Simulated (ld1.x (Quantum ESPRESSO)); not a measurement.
Pseudopotential generation for plutonium: ultrasoft, PBE, fully relativistic.

Pu, ultrasoft, made with ld1.x (Quantum ESPRESSO) 7.5 (PBE, fully relativistic). Core [Xe] 4f14 5d10, reference 5f5 6s2 6p6 6d0 7s0 7p0 (charge +3). Waves: 6s (bound): rcut 1.75, rcutus 2.25 bohr; 7s (bound, empty): rcut 1.75, rcutus 2.25 bohr; 6p (bound): rcut 2.65, rcutus 3.35 bohr; 7p (bound, empty): rcut 2.65, rcutus 3.35 bohr; 6d (bound, empty): rcut 3.10, rcutus 3.50 bohr; 6d channel at -0.2 Ry: rcut 3.10, rcutus 3.50 bohr; 5f (bound): rcut 1.55, rcutus 1.75 bohr; 5f channel at -0.6 Ry: rcut 1.55, rcutus 1.75 bohr. Local part: all-electron potential smoothed inside 1.65 bohr (lloc = -2). Core correction: Bessel-smoothed model core inside 1.20 bohr. Augmentation charge: PSQ, radius 1.75 bohr.

Open shells are filled in proportion to 2j + 1 (rel_dist='average').

Poles of the logarithmic derivatives, all-electron (AE) and pseudo (PS). s: poles at -0.9, 3.5 (AE) and -1.0, 2.4, 5.0 (PS) Ry. p1/2: poles at -0.2, 4.4 (AE) and -0.3, 2.6 (PS) Ry. p3/2: poles at -3.3, 0.3 (AE) and -3.3, 0.1, 2.4 (PS) Ry. d3/2: poles at -1.5, 1.8 (AE) and -1.5, 1.4, 4.4 (PS) Ry. d5/2: poles at -1.4, 2.0 (AE) and -3.1, -1.4, 1.7 (PS) Ry. f5/2: poles at -2.1, 0.6, 4.5 (AE) and -2.1, 0.6, 4.5 (PS) Ry. f7/2: poles at -2.0, 0.7, 4.6 (AE) and -2.0, 0.7, 4.6 (PS) Ry. Test radius 3.81 bohr.

- Configuration tests: test run stopped at test 4 of 7 (negative rho)
- Lowest eigenvalue of the overlap operator: -0.36 (d5/2 channel); it is negative, so in a basis up to 400 Ry S is not positive definite and the file is unfit for use
- Density cutoff estimated by the generator: 189 Ry

The ghost test of this file was not conclusive. Its overlap operator is not positive definite in a basis up to 400 Ry (lowest eigenvalue d5/2 -0.36), so the file is unfit for use: the generalised eigenproblem breaks down once the basis is large enough, and its test numbers describe a broken file.

Cost: the calculation behind this needed 4.1 s on one thread (processor not recorded).
